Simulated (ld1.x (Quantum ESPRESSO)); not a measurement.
astatine (At): excitation energies, all-electron against TM

ld1.x (Quantum ESPRESSO) 7.5 input, shortened:

```
&input
   title='At', zed=85., rel=1, dft='PBESOL', iswitch=3,
   config='[Xe] 4f14 5d10 6s1 6p6'
 /
 &inputp
   pseudotype=2, tm=.true., lloc=-2, rcloc=1.90,
   nlcc=.true., new_core_ps=.true.
 /
3
6S  1  0   1.00   0.00  1.75  1.75  0.0
6P  2  1   6.00   0.00  2.30  2.30  0.0
5D  3  2  10.00   0.00  1.85  1.85  0.0
 &test
   configts(1)='5d10 6s1 6p6'
 /
```

Energies are relative to the spin-unpolarised reference configuration 5d10 6s1 6p6; without spin polarisation the order of configurations can differ from experiment.

| valence configuration | charge | ΔE all-electron (eV) | error AE − PS (meV) |
| --- | --- | --- | --- |
| 5d10 6s2 6p5 | 0 | -12.905 | -1.5 |
| 5d10 6s2 6p4 | +1 | -2.385 | -13 |
| 5d10 6s2 6p3 | +2 | 16.371 | -20 |
| 5d10 6s2 6p4.5 | +0.5 | -8.623 | -7.6 |
| 5d10 6s2 6p2 | +3 | 44.067 | -22 |

Problem. What are ΔE and the potential's error for 5d9 6s2 6p5?

Solution. ΔE = 33.451 eV all-electron; the error (AE − PS) is -128 meV.

Problem. What are ΔE and the potential's error for 5d10 6s2 6p5.3?

Solution. ΔE = -14.587 eV all-electron; the error (AE − PS) is +1.9 meV.

Cost: the run behind this took 1.4 s (wall time) on one thread (processor not recorded).
